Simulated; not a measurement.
Relaxation of CH5AlBrCl (9 atoms, charge 0, multiplicity 1), to a largest force component of 0.03 eV/Å in at most 50 steps.

Level of theory: RHF/def2-SVP.

```xyz
9
Properties=species:S:1:pos:R:3
Al -0.022 -0.207 -0.108
H -0.161 -0.191 1.451
C 1.690 -0.084 -1.037
H 2.226 -1.038 -1.052
H 1.568 0.243 -2.072
H 2.335 0.640 -0.531
Cl -1.830 -0.390 -1.191
Br -0.136 2.968 1.607
H -0.280 1.562 2.087
```

Q: Where does it end, and by what steps?

A: It converged. The force dipped under the threshold on the way, but the program's further checks kept it going. After 29 steps the energy has fallen by 0.245 eV; H9 moved furthest, 0.93 Å.

```
step  energy less start (eV)  largest force component (eV/Å)  accepted
   0                  0.0000                           1.900       yes
   2                 -0.1670                           0.182       yes
   4                 -0.2016                           0.162       yes
   6                 -0.2035                           0.811        no
   8                 -0.2213                           0.119       yes
  10                 -0.2334                           0.199       yes
  12                 -0.2378                           0.058       yes
  14                 -0.2399                           0.141       yes
  16                 -0.2423                           0.057       yes
  18                 -0.2434                           0.059       yes
  20                 -0.2441                           0.076       yes
  22                 -0.2445                           0.022       yes
  24                 -0.2448                           0.034       yes
  26                 -0.2450                           0.070       yes
  28                 -0.2452                           0.009       yes
  29                 -0.2454                           0.024       yes
```

```xyz
9
Properties=species:S:1:pos:R:3
Al 0.064 -0.330 -0.001
H 0.005 -0.834 1.488
C 1.704 -0.050 -1.027
H 2.004 -0.981 -1.523
H 1.575 0.700 -1.812
H 2.538 0.259 -0.391
Cl -1.802 -0.287 -1.023
Br 0.044 2.681 1.161
H -0.742 2.346 2.282
```

Whether the end is a true minimum wasn't checked by a vibrational analysis.

Run time: 55 s on 2 threads of Arm Neoverse V1, on a shared host, peak memory 0.23 GiB.
